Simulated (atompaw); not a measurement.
# Cutoff test, Er, PAW (atompaw)

erbium, PAW, made with atompaw 4.2.0.5 (LDA (PW92), scalar-relativistic). Core [Kr] 4d10, reference 4f12 5s2 5p6 5d0 6s1.5 6p0 (charge +0.5). Waves: 5s (bound): rc 1.45 bohr; 6s (bound): rc 2.50 bohr; 5p (bound): rc 2.05 bohr; 6p (bound, empty): rc 2.50 bohr; 5d (bound, empty): rc 2.50 bohr; 5d channel at 2.75 Ry: rc 2.25 bohr; 4f (bound): rc 0.80 bohr; 4f channel at 1.3 Ry: rc 0.80 bohr. Local part: ultrasoft scheme with l = 4 at 0 Ry, radius 1.65 bohr. Core correction: smooth core density matched at 2.45 bohr. Augmentation charge: besselshape compensation charge, radius 2.10 bohr; PAW radius 2.50 bohr; waves and projectors: modrrkj vanderbiltortho.

The pseudo-atom Hamiltonian at the reference potential is diagonalised in spherical Bessel functions j_l(qr) that vanish at 20 bohr, with q² up to the cutoff. All-electron valence levels (Ry): 5s -4.0598, 6s -0.4831, 5p -2.1854, 6p -0.2429, 5d -0.2838, 4f -0.4804.

Question: How do the lowest levels (Ry) of each channel move with the cutoff, and are there ghosts?

Answer:

```tsv
cutoff (Ry)	s #1	s #2	s #3	p #1	p #2	d #1	d #2	d #3	f #1	Σ f·Δε (mRy)
8	-4.0332	-0.4816	-0.0945	-1.9961	-0.2346	-0.2697	-0.0398	0.0486	0.0201	7194.6
21	-4.0579	-0.4831	-0.0949	-2.1847	-0.2429	-2.4176	-0.2837	-0.0341	0.0201	6010.7
50	-4.0597	-0.4831	-0.0949	-2.1854	-0.2429	-2.4776	-0.2838	-0.0341	0.0200	6002.4
90	-4.0598	-0.4831	-0.0949	-2.1854	-0.2429	-2.4777	-0.2838	-0.0341	0.0193	5993.3
180	-4.0598	-0.4831	-0.0949	-2.1854	-0.2429	-2.4777	-0.2838	-0.0341	-0.4721	97.2
350	-4.0598	-0.4831	-0.0949	-2.1854	-0.2429	-2.4777	-0.2838	-0.0341	-0.4801	0.7
400	-4.0598	-0.4831	-0.0949	-2.1854	-0.2429	-2.4777	-0.2838	-0.0341	-0.4802	0.0
```

Result: ghost state, extra bound levels that the all-electron valence spectrum of the same l lacks: d at -33.7 eV (a true bound ghost makes a file unfit for plane-wave use); 10 mRy is reached at 230 Ry and 1 mRy at 260 Ry.

Time and hardware: the atompaw run behind this took 18 s of wall time on one thread (processor not recorded). The command was `atompaw < Er.input > Er.log`.
